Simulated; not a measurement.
Results of a calculation; reference values are marked as such.
The lutetium ion Lu14+, configuration [Kr] 4d10 4f10 5s1.

Code: a radial shooting solver on a logarithmic mesh with Libxc functionals. Model: Dirac Kohn-Sham, BLYP, spin-unpolarised, spherical densities, point nucleus; open shells fill j = l - 1/2 first.

Energy parts (eV):
total: -394999.36
kinetic: 440601.69
electron-nucleus: -965106.88
Hartree: 137454.66
exchange-correlation: -7948.84

Orbitals (lengths in bohr, moments of r in powers of bohr):
| orbital | occ. | eigenvalue (eV) | <r^2> | <1/r> | <r^4> |
|---|---|---|---|---|---|
| 1s1/2 | 2 | -63476.51 | 0.0005119 | 82.25 | 7.067e-07 |
| 2s1/2 | 2 | -11049.24 | 0.007858 | 19.90 | 0.0001075 |
| 2p1/2 | 2 | -10559.70 | 0.005640 | 19.86 | 0.00006529 |
| 2p3/2 | 4 | -9441.517 | 0.006849 | 16.96 | 0.00009199 |
| 3s1/2 | 2 | -2736.844 | 0.05155 | 7.296 | 0.004017 |
| 3p1/2 | 2 | -2520.428 | 0.04749 | 7.211 | 0.003574 |
| 3p3/2 | 4 | -2281.818 | 0.05419 | 6.465 | 0.004607 |
| 3d3/2 | 4 | -1914.669 | 0.04231 | 6.355 | 0.003178 |
| 3d5/2 | 6 | -1862.574 | 0.04416 | 6.176 | 0.003435 |
| 4s1/2 | 2 | -779.0794 | 0.2532 | 3.084 | 0.09256 |
| 4p1/2 | 2 | -690.5493 | 0.2614 | 2.979 | 0.1011 |
| 4p3/2 | 4 | -634.7337 | 0.2953 | 2.725 | 0.1286 |
| 4d3/2 | 4 | -488.5597 | 0.3186 | 2.526 | 0.1595 |
| 4d5/2 | 6 | -478.0673 | 0.3305 | 2.466 | 0.1713 |
| 5s1/2 | 1 | -309.5329 | 1.105 | 1.379 | 1.680 |
| 4f5/2 | 6 | -295.0470 | 0.3958 | 2.110 | 0.2934 |
| 4f7/2 | 4 | -293.0235 | 0.4027 | 2.090 | 0.3030 |
| 5p1/2 | 0 | -278.0363 | 1.221 | 1.302 | 2.068 |
| 5p3/2 | 0 | -264.7962 | 1.343 | 1.225 | 2.492 |
| 6s1/2 | 0 | -171.2873 | 3.389 | 0.7843 | 15.18 |

The highest occupied level is 4f7/2 at -293.02 eV. The density falls to 0.001 e/bohr^3 at r = 1.94 bohr. Summed over all electrons, <r^2> = 11.46 bohr^2, which gives a Langevin (diamagnetic) susceptibility term of -9.08 x 10^-6 cm^3/mol.

Timing: the run behind this took 0.2 s of wall time on one thread of Arm Neoverse N1. The host was shared with other jobs, which can slow a run.
